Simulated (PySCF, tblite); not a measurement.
Isomers of C6H14SSi2. Computed values, GFN2-xTB/tblite, gas phase, harmonic and unscaled. Errors from tens to a few hundred cm⁻¹ against measured bands are possible. Modes of hydrogen on silicon can be 10 to 20 % off. One conformer each.

Electronic energies: PBE0/pcSseg-1 single points on the GFN2-xTB geometries (PySCF, gas phase).

| SMILES | electronic energy, lowest = 0 (kcal/mol) |
| --- | --- |
| [SiH3]C[C@@H]1C[C@@]12C[C@@H]2S[SiH3] | 27.3 |
| C=C(C)[C@@H]1C[SiH2][C@H]1S[SiH3] | 10.6 |
| CCS[SiH2]CCC#C[SiH3] | 13.1 |
| CC#CCC[SiH2]SC[SiH3] | 19.6 |
| CC#C[SiH2]C[SiH2]SCC | 0.0 |
| CC#CC[SiH2][SiH2]SCC | 14.9 |

Q: How do GFN2-xTB zero-point energies change the relative energies?

A: 
```json
{"SMILES": "CC#C[SiH2]C[SiH2]SCC", "ZPE (kcal/mol)": "108.4", "of it from modes above 1550 cm⁻¹": "59.0", "electronic (kcal/mol)": "0.0", "with ZPE, lowest = 0 (kcal/mol)": "0.0", "lowest mode (cm⁻¹)": "18i", "rings": "0"}
{"SMILES": "C=C(C)[C@@H]1C[SiH2][C@H]1S[SiH3]", "ZPE (kcal/mol)": "108.8", "of it from modes above 1550 cm⁻¹": "57.9", "electronic (kcal/mol)": "10.6", "with ZPE, lowest = 0 (kcal/mol)": "11.0", "lowest mode (cm⁻¹)": "26", "rings": "1"}
{"SMILES": "CCS[SiH2]CCC#C[SiH3]", "ZPE (kcal/mol)": "107.7", "of it from modes above 1550 cm⁻¹": "57.9", "electronic (kcal/mol)": "13.1", "with ZPE, lowest = 0 (kcal/mol)": "12.4", "lowest mode (cm⁻¹)": "16i", "rings": "0"}
{"SMILES": "CC#CC[SiH2][SiH2]SCC", "ZPE (kcal/mol)": "108.5", "of it from modes above 1550 cm⁻¹": "58.9", "electronic (kcal/mol)": "14.9", "with ZPE, lowest = 0 (kcal/mol)": "15.0", "lowest mode (cm⁻¹)": "5i", "rings": "0"}
{"SMILES": "CC#CCC[SiH2]SC[SiH3]", "ZPE (kcal/mol)": "107.0", "of it from modes above 1550 cm⁻¹": "58.0", "electronic (kcal/mol)": "19.6", "with ZPE, lowest = 0 (kcal/mol)": "18.2", "lowest mode (cm⁻¹)": "18", "rings": "0"}
{"SMILES": "[SiH3]C[C@@H]1C[C@@]12C[C@@H]2S[SiH3]", "ZPE (kcal/mol)": "107.4", "of it from modes above 1550 cm⁻¹": "56.7", "electronic (kcal/mol)": "27.3", "with ZPE, lowest = 0 (kcal/mol)": "26.3", "lowest mode (cm⁻¹)": "47", "rings": "2"}
```

The zero-point energies span 1.8 kcal/mol, from `CC#CCC[SiH2]SC[SiH3]` to `C=C(C)[C@@H]1C[SiH2][C@H]1S[SiH3]`. Slightly imaginary modes are left out of the zero-point energy: `CC#C[SiH2]C[SiH2]SCC` 17.9i cm⁻¹, `CCS[SiH2]CCC#C[SiH3]` 15.9i cm⁻¹ and `CC#CC[SiH2][SiH2]SCC` 5.4i cm⁻¹. The order is unchanged.

Q: And how do the electronic energies of GFN2-xTB itself compare?

A: `CC#C[SiH2]C[SiH2]SCC` 16.7; `C=C(C)[C@@H]1C[SiH2][C@H]1S[SiH3]` 0.0; `CCS[SiH2]CCC#C[SiH3]` 12.7; `CC#CC[SiH2][SiH2]SCC` 19.1; `CC#CCC[SiH2]SC[SiH3]` 15.2; `[SiH3]C[C@@H]1C[C@@]12C[C@@H]2S[SiH3]` 2.3 kcal/mol, lowest = 0. Against the energies above, taken from the same isomer `CC#C[SiH2]C[SiH2]SCC`, the largest difference is 41.7 kcal/mol.

Wall-clock times with 23 atoms in the input: PBE0/pcSseg-1 NMR shielding in PySCF (6 runs), 69 s to 2.7 min each. They ran on one thread of various Arm Neoverse and Intel Xeon processors. Each time covers all that its run computed. The hosts were shared with other jobs, which can slow a run.
